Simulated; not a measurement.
All-electron atom: Ba V in [Kr] 4d10 5s2 5p4 (the NIST ground configuration).

Method: Dirac Kohn-Sham, exchange-only LDA, spin-unpolarised, spherical densities, point nucleus; open shells fill j = l - 1/2 first; computed with a radial shooting solver on a logarithmic mesh with Libxc functionals.

Energy parts (eV):
part                  energy
total             -221071.17
kinetic            236073.31
electron-nucleus  -536051.75
Hartree             83951.40
exchange            -5044.13

Orbitals (lengths in bohr, moments of r in powers of bohr; <r^-3> diverges for s and p1/2; r(max) is where P^2 peaks):
\begin{tabular}{lrrrrr}
orbital & occ. & eigenvalue (eV) & r(max) & <r^-3> & small-component weight \\ \hline
1s1/2 & 2 & -37227.80 & 0.01644 & - & 4.27e-02 \\
2s1/2 & 2 & -5914.783 & 0.09311 & - & 9.22e-03 \\
2p1/2 & 2 & -5576.229 & 0.07108 & - & 9.26e-03 \\
2p3/2 & 4 & -5194.995 & 0.07616 & 6289 & 8.74e-03 \\
3s1/2 & 2 & -1277.894 & 0.2668 & - & 2.78e-03 \\
3p1/2 & 2 & -1135.544 & 0.2533 & - & 2.73e-03 \\
3p3/2 & 4 & -1061.894 & 0.2645 & 1245 & 2.59e-03 \\
3d3/2 & 4 & -811.2317 & 0.2131 & 202.4 & 2.47e-03 \\
3d5/2 & 6 & -795.5145 & 0.2163 & 185.4 & 2.43e-03 \\
4s1/2 & 2 & -280.5722 & 0.6252 & - & 8.46e-04 \\
4p1/2 & 2 & -228.7983 & 0.6369 & - & 7.82e-04 \\
4p3/2 & 4 & -213.2917 & 0.6614 & 262.7 & 7.35e-04 \\
4d3/2 & 4 & -128.5439 & 0.6903 & 34.71 & 5.94e-04 \\
4d5/2 & 6 & -125.9019 & 0.6985 & 31.49 & 5.82e-04 \\
5s1/2 & 2 & -68.7502 & 1.445 & - & 1.96e-04 \\
5p1/2 & 2 & -54.2804 & 1.574 & - & 1.63e-04 \\
5p3/2 & 2 & -51.7685 & 1.635 & 42.66 & 1.53e-04 \\
4f5/2 & 0 & -34.0802 & 0.8022 & 3.144 & 2.74e-04 \\
4f7/2 & 0 & -33.8556 & 0.8077 & 3.068 & 2.71e-04 \\
5d3/2 & 0 & -31.5331 & 2.054 & 4.154 & 9.60e-05 \\
5d5/2 & 0 & -31.2184 & 2.076 & 3.794 & 9.45e-05 \\
6s1/2 & 0 & -26.7205 & 3.145 & - & 6.05e-05 \\
6p1/2 & 0 & -22.1884 & 3.522 & - & 5.09e-05 \\
6p3/2 & 0 & -21.5258 & 3.630 & 11.38 & 4.88e-05 \\
\end{tabular}

The highest occupied level is 5p3/2 at -51.769 eV. Summed over all electrons, <r^2> = 33.31 bohr^2, which gives a Langevin (diamagnetic) susceptibility term of -26.4 x 10^-6 cm^3/mol. For comparison, the ionisation energy in NIST's Atomic Spectra Database is 58 eV (theoretical). In exact Kohn-Sham theory the highest level is minus the ionisation energy, but local and semilocal functionals leave it too shallow, through self-interaction and a potential that decays too fast; potentials with the right tail come closer. The density falls to 0.001 e/bohr^3 at r = 3.39 bohr.

Beside tabulated values, note that spin-unpolarised runs miss the spin-polarisation part of the exchange energy of open shells.

Run time: the run behind this needed 0.15 s on one thread of Arm Neoverse V2. The host was shared, so the time is rough.
